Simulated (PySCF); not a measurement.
C3H8NSi (doublet state).
Z-matrix (Å and degrees, GFN2-xTB geometry), rows numbered from 1:
```
C 
C   1  1.5549
Si  2  1.9086  1  103.53
C   3  1.9604  2   89.73  1    -3.67
N   4  1.3817  3  101.14  2    29.74
H   1  1.1030  2  108.33  3    97.53
H   1  1.0919  2  111.55  3  -143.51
H   2  1.0899  1  109.18  3   118.61
H   2  1.0893  1  111.00  3  -123.87
H   3  1.4606  2  114.73  1   108.71
H   3  1.4639  2  115.03  1  -118.01
H   4  1.1013  3  103.91  2   -89.04
H   4  1.0870  3  116.47  2   150.27
```

As a line formula: `C1C[SiH2]C[N]1` [radical].

Method: PySCF, UKS B3LYP, pcH-1 on C H N Si, non-relativistic, mean-field spin-orbit, GIAO. Geometry: GFN2-xTB, one conformer, isolated molecule. A GFN2-xTB geometry isn't a minimum of the functional, and hyperfine couplings can be far from their values at a DFT geometry. No stability test was run, so a lower SCF solution isn't excluded.

**Question.** What is the g tensor, term by term?

**Answer.** 
| Δg (ppm) | 1 | 2 | 3 |
| --- | --- | --- | --- |
| relativistic mass correction | -206 | -206 | -206 |
| gauge correction | -8 | 47 | 21 |
| orbital Zeeman/spin–orbit | -53 | 1541 | 4970 |
| total | -267 | 1383 | 4785 |

So g = 2.00205, 2.00370, 2.00710 and g_iso = 2.00429; the tensor is rhombic: the two nearest values differ by 33 % of g3 − g1. Axes: g3 points within 11° of the C2–Si3 bond.

**Question.** What effective moment and Curie constant follow for a powder?

**Answer.** With the mean of g² = 4.0172 and S(S+1) = 0.75: μ_eff = √(⟨g²⟩S(S+1)) = 1.736 μB and χT = 0.12505·⟨g²⟩·S(S+1) = 0.377 cm³ K/mol (cgs; spin-Hamiltonian part alone).

**Question.** What are the electron Larmor frequencies g μB B/h along the three axes at 1200 mT?

**Answer.** 33.6255, 33.6532, 33.7103 GHz for g1, g2 and g3, a range of 84.8 MHz.

**Question.** In a frozen sample, at which fields do the three g values resonate at 9.5, 34, 94 and 263 GHz (hyperfine left aside), and which band first spreads them over more than twice a line width of 0.3 mT?

**Answer.** 
```json
{"band": "X", "GHz": "9.5", "B(g3) mT": "338.18", "B(g2) mT": "338.75", "B(g1) mT": "339.03", "spread mT": "0.85"}
{"band": "Q", "GHz": "34.0", "B(g3) mT": "1210.31", "B(g2) mT": "1212.37", "B(g1) mT": "1213.37", "spread mT": "3.05"}
{"band": "W", "GHz": "94.0", "B(g3) mT": "3346.16", "B(g2) mT": "3351.84", "B(g1) mT": "3354.60", "spread mT": "8.44"}
{"band": "J", "GHz": "263.0", "B(g3) mT": "9362.12", "B(g2) mT": "9378.02", "B(g1) mT": "9385.74", "spread mT": "23.62"}
```

The spread grows in proportion to the frequency. X band is the first where it exceeds 0.6 mT.

Largest spin populations (Mulliken): N5 (+0.83), Si3 (+0.10) and H12 (+0.07). N5 is the only atom above +0.15.

The HOMO–LUMO gaps are 6.47 eV among the α and 4.19 eV among the β orbitals.

Time and hardware: the PySCF run behind this (13 atoms in its input) took 26 s on one thread of Intel Xeon 6975P-C, with a peak memory of 0.84 GiB. The host was shared, so the time is rough.
